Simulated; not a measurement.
`BN=CC` + `CC(C)C` → `BCC(C)C` + `CC=N`  (formal exchange of groups at a B–N bond)

Computed with an electronic-structure code on PBE0-D4/def2-TZVP structures; ΔE is electronic, products minus reactants. CCSD(T)/CBS is the MP2 limit (def2-TZVPP, def2-QZVPP) plus CCSD(T) − MP2 in def2-TZVPP, frozen cores. Functionals use def2-TZVPP. Each species was taken in one conformer, which may not be the lowest.

`BN=CC`:

Cartesian coordinates in Å:
```
B 1.828 0.989 -0.232
N 0.830 0.135 0.084
C -0.099 -0.641 0.366
C -1.522 -0.440 -0.038
H 2.079 1.889 0.518
H 2.434 0.821 -1.253
H 0.116 -1.542 0.954
H -2.160 -0.391 0.849
H -1.638 0.474 -0.619
H -1.868 -1.294 -0.629
```

`CC(C)C`:

Cartesian coordinates in Å:
```
C -1.142 -0.873 0.183
C 0.258 -0.279 0.139
C 0.360 0.942 1.040
C 0.660 0.062 -1.289
H -1.216 -1.768 -0.439
H -1.428 -1.146 1.202
H -1.879 -0.151 -0.186
H 0.958 -1.036 0.515
H -0.323 1.729 0.703
H 1.371 1.358 1.036
H 0.101 0.699 2.074
H 1.676 0.462 -1.332
H -0.013 0.818 -1.708
H 0.616 -0.817 -1.937
```

`BCC(C)C`:

Z-matrix (Å, degrees):
```
C
C 1 1.526
B 1 1.548 2 118.5
H 1 1.109 2 109.9 3 -116.0
H 1 1.099 2 110.8 3 130.9
C 2 1.522 1 110.4 3 -67.2
C 2 1.521 1 111.8 3 168.9
H 2 1.098 1 107.6 3 50.2
H 3 1.199 1 120.3 2 167.9
H 3 1.200 1 121.4 2 -15.9
H 6 1.095 2 110.6 1 -61.9
H 6 1.093 2 111.5 1 178.3
H 6 1.094 2 111.3 1 57.9
H 7 1.095 2 110.6 1 61.2
H 7 1.093 2 111.4 1 -58.5
H 7 1.093 2 111.5 1 -179.1
```

`CC=N`:

Cartesian coordinates in Å:
```
C -0.570 -0.193 0.556
C 0.136 0.322 -0.654
N 1.367 0.246 -0.925
H -1.348 -0.906 0.266
H 0.120 -0.682 1.247
H -1.075 0.626 1.079
H -0.499 0.827 -1.390
H 1.870 -0.240 -0.179
```

```csv
level,ΔE (kcal/mol)
BLYP,34.6
r2SCAN,32.5
PBE0,31.5
HF/CBS(def2),26.9
```

Task: What does CCSD(T)/CBS give? (Estimate.)

Result: the program gave: +28.7 kcal/mol. The listed levels differ from it by 5.9, 3.8, 2.8, -1.8 kcal/mol.

Largest T1 diagnostic among the species: 0.015.

Leaving LDA and LC-ωPBE aside and taking each functional with its dispersion term where it has one, the values, not all of them listed here, spread over 5.2 kcal/mol, from ωB97X-V to BLYP-D4. LDA lies +2.5 kcal/mol from PBE without D4. From r2SCAN to r2SCAN0 (25 % exact exchange), in def2-TZVPP and without D4, ΔE moves by −1.4 kcal/mol. At CCSD(T), def2-SVP lies +4.1 kcal/mol from the extrapolated value and def2-TZVPP +0.1 kcal/mol.

CCSD(T)/CBS has its own doubt, a few kJ/mol and more with outer-core shells, so smaller differences from it don't rank the levels.

Wall-clock times of runs on species here (8 to 16 atoms): BLYP-D4/def2-TZVPP single point (4 runs), 0.85 to 2.9 s each; LC-wPBE/def2-TZVPP single point (3 runs), 1.4 to 3.4 s each; CCSD(T)/def2-SVP single point (4 runs), 0.8 to 11 s each; MP2/def2-QZVPP single point (4 runs), 6.5 to 40 s each; PBE0-D4/def2-TZVP relaxation (4 runs), 7 to 39 s each; PBE0-D4/def2-TZVP vibrational analysis (4 runs), 29 s to 4.3 min each. They ran on 2 to 4 threads of various Arm Neoverse and Intel Xeon processors (where recorded). Some hosts were shared with other jobs. The program was a development build.
